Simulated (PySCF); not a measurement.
These are PBE-D3(BJ)/def2-TZVP // B3LYP-D3(BJ)/def2-TZVP in PySCF 2.14.0 values and carry that method's errors. Gas-phase values, no solvent. 

Reference species (SMILES): `N(C#N)=C` (neutral, multiplicity 1).

```json
{
 "HOMO–LUMO gap": "3.61 eV",
 "LUMO": "-3.56 eV"
}
```

Changed species: `N=C=C=N`.

### Question
Predict the effect on the HOMO–LUMO gap and LUMO.

### Answer
the HOMO–LUMO gap decreases by 2.21 eV, to 1.40 eV; the LUMO drops by 0.13 eV, to -3.69 eV.
